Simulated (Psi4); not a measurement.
V (SMILES [V]), quartet.

The Psi4 input:
```
memory 2 GB

molecule {
0 4
V     0.00000000    0.00000000    0.00000000
}

set {
  basis def2-sv(p)
  reference uks
}

energy('pbe0')
print_variables()
```

Problem. Predict the <S^2> from PBE0/def2-SV(P) in Psi4.

Solution. 3.755

Problem. What is the computed number of basis functions (PBE0/def2-SV(P))?

Solution. 24

The <S^2> belongs to the state on which the SCF converged, which isn't shown to be the lowest.
